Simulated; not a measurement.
`F[SiH](Cl)C(F)(F)F` + HI → `F[SiH](Cl)I` + `FC(F)F`  (ligand exchange at the Si–C bond)

Isolated molecules relaxed with PBE0-D4/def2-TZVP; ΔE leaves out vibrations. CCSD(T)/CBS is the MP2 limit (def2-TZVPP, def2-QZVPP) plus CCSD(T) − MP2 in def2-TZVPP, frozen cores. This one scheme is used for every species. DFT in def2-TZVPP. def2 core potentials past Kr. For I outer-core shells are correlated without core-valence functions, which leaves a few kJ/mol of doubt a bond.

`F[SiH](Cl)C(F)(F)F`:

```xyz
8

F     1.362    1.123   -1.090
Si    0.075    0.219   -0.921
Cl   -1.586    1.287   -1.340
C     0.004   -0.304    0.933
F     1.108   -0.991    1.274
F    -0.092    0.739    1.765
F    -1.049   -1.105    1.164
H     0.178   -0.968   -1.784
```

HI:

```xyz
2

I     0.491   -0.472    0.429
H    -0.491    0.472   -0.429
```

`F[SiH](Cl)I`:

```xyz
5

F    -1.146   -0.740   -0.927
Si    0.008   -0.162   -0.007
Cl   -0.763    0.166    1.840
I     0.812    1.892   -0.981
H     1.089   -1.156    0.075
```

`FC(F)F`:

Cartesian coordinates in Å:
```
F 0.577 1.164 -0.179
C 0.006 -0.032 -0.051
F 0.584 -0.670 0.965
F -1.282 0.144 0.239
H 0.114 -0.607 -0.973
```

| level | ΔE (kJ/mol) |
| --- | --- |
| CAM-B3LYP-D4 | -112.1 |
| CAM-B3LYP | -112.2 |

What does CCSD(T)/CBS give? (Best estimate.)

The calculation gave: -124.5 kJ/mol. The listed levels differ from it by 12.4, 12.3 kJ/mol.

What do rigid-rotor, harmonic-oscillator terms from PBE0-D4/def2-TZVP frequencies (298.15 K, 1 bar) make of the CCSD(T)/CBS value? (Best estimate.)

The calculation gave: ΔZPE = +17.3 kJ/mol, ΔH = -110.7 kJ/mol, ΔS = 10 J/(mol·K), ΔG = -113.6 kJ/mol. Modes under 50 cm⁻¹ make the entropy rough.

Largest T1 diagnostic among the species: 0.012.

Leaving LDA and LC-ωPBE aside and taking each functional with its dispersion term where it has one, the values, not all of them listed here, spread over 21.6 kJ/mol, from PBE-QIDH to BLYP-D4. LDA lies +5.0 kJ/mol from PBE without D4. From r2SCAN to r2SCAN0 (25 % exact exchange), in def2-TZVPP and without D4, ΔE moves by −6.7 kJ/mol. At CCSD(T), def2-SVP lies +14.1 kJ/mol from the extrapolated value and def2-TZVPP +6.7 kJ/mol.

CCSD(T)/CBS has its own doubt, a few kJ/mol and more with outer-core shells, so smaller differences from it don't rank the levels.

Wall-clock times of runs on species here (2 to 8 atoms): LC-wPBE/def2-TZVPP single point, 0.7 s on 4 threads; CCSD(T)/def2-SVP single point (4 runs), 0.35 to 11 s each on 2 to 4 threads; CAM-B3LYP-D4/def2-TZVPP single point (4 runs), 0.45 to 4.5 s each on 2 to 4 threads; PBE0-D4/def2-TZVP relaxation (4 runs), 2 to 44 s each on 2 to 4 threads; CCSD(T)/def2-QZVPP single point (2 runs), 2.6 to 44 s each on 2 to 4 threads; PBE0-D4/def2-TZVP vibrational analysis (4 runs), 3.6 s to 2.7 min each on 2 to 4 threads. The processor was Arm Neoverse V2 (where recorded). Some hosts were shared with other jobs. The program was a development build.
